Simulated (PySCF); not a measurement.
Isomers of C5H15NSi2. Theory: TDDFT CAM-B3LYP/def2-SVPD, vertical, gas phase, core orbitals frozen in the response in PySCF 2.14.0, density-fitted response routines. Geometries: PBE0-D3(BJ)/def2-SVP; one conformer of each isolated species. Triplets are in the Tamm–Dancoff approximation.

Question: Rank by computed S1–T1 gap, lowest first.
A. `CN[Si@@H]1CC[C@H](C)[SiH2]1`
B. `CC/C=C/[SiH2]N[SiH2]C`
C. `C/C=C\C[SiH2][SiH2]NC`
D. `C[SiH2]/C=C/[SiH2]N(C)C`

Answer: A (0.36 eV), D (1.05 eV), C (1.30 eV), B (1.91 eV).

| SMILES | S1−T1 (eV) | S1 (eV) | T1 (eV) | S1 mainly | T1 mainly | f(S1) |
| --- | --- | --- | --- | --- | --- | --- |
| CN[Si@@H]1CC[C@H](C)[SiH2]1 | 0.36 | 5.73 | 5.37 | H→L (87%) | H→L (80%) | 0.001 |
| C[SiH2]/C=C/[SiH2]N(C)C | 1.05 | 5.10 | 4.05 | H→L (88%) | H-1→L (81%) | 0.003 |
| C/C=C\C[SiH2][SiH2]NC | 1.30 | 5.47 | 4.17 | H→L (73%) | H-1→L+1 (26%) | 0.001 |
| CC/C=C/[SiH2]N[SiH2]C | 1.91 | 6.12 | 4.21 | H→L (77%) | H-1→L (59%) | 0.042 |

H and L stand for HOMO and LUMO. For `C[SiH2]/C=C/[SiH2]N(C)C`, `C/C=C\C[SiH2][SiH2]NC` and `CC/C=C/[SiH2]N[SiH2]C` the leading configurations of S1 and T1 differ. Singlets come from full response and triplets from the Tamm–Dancoff approximation.

Without π bonds the low states are Rydberg-like; a valence basis with one diffuse set may place them up to an eV too high.

Timing: 4 timed runs behind this (TDDFT CAM-B3LYP/def2-SVPD; inputs of 23 atoms) took 3.8 to 13 min of wall time each, on one thread of Arm Neoverse N1 or Arm Neoverse V1. The hosts were shared, so the times are rough.
